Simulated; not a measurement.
Input (B2GP-PLYP/def2-TZVPD):

Input:
```yaml
crystal:
  periodic: [false, false, false]
  atoms:
    - {symbol: Te, position_ang: [0.02567394, -0.01476549, 0.31479981]}
    - {symbol: F, position_ang: [0.61677838, 1.22310707, -0.91040454]}
    - {symbol: F, position_ang: [-0.76511670, -1.13779537, -0.90843879]}
basis:
  gaussian:
    orbitals: def2-TZVPD
hamiltonian:
  xc: {name: B2GP-PLYP}
total_charge: 1
magnetization: {spin_polarized: true, initial_magnetization: 1}
correlation: {electrons: outside_noble_gas}
```

Output:

```
Functional definition: B2GP-PLYP
integrals: 0.15 GiB planned
1051 factors; integrals over basis functions are off by at most 6.5e-4 eV
mean field: 0.81 GiB planned
mean field evaluation 1: about -12688.7434 eV, gradient 6.1e1 eV
mean field evaluation 2: about -12688.8059 eV, gradient 6.1e1 eV
mean field evaluation 4: about -12700.1002 eV, gradient 3.7e0 eV
mean field evaluation 8: about -12700.2147 eV, gradient 3.3e-1 eV
mean field evaluation 16: about -12700.2164 eV, gradient 9.2e-4 eV
mean field evaluation 32: about -12699.8769 eV, gradient 5.0e0 eV
mean field -12700.21642969 eV, -466.7243452752 hartree, gradient 4.5e-6 eV, S^2 0.757616; 1 other end points of the search recorded, 0 dependent functions left out
11 core orbitals not correlated
reference -12700.21653263 eV, -466.7243490582 hartree; 10, 9 occupied and 118, 119 virtual orbitals, 1051 factors
second order -19.50620733 eV of doubles, -0.00000000 eV of singles
Total energy: -12707.23876727 eV, -466.9824114213 hartree
```
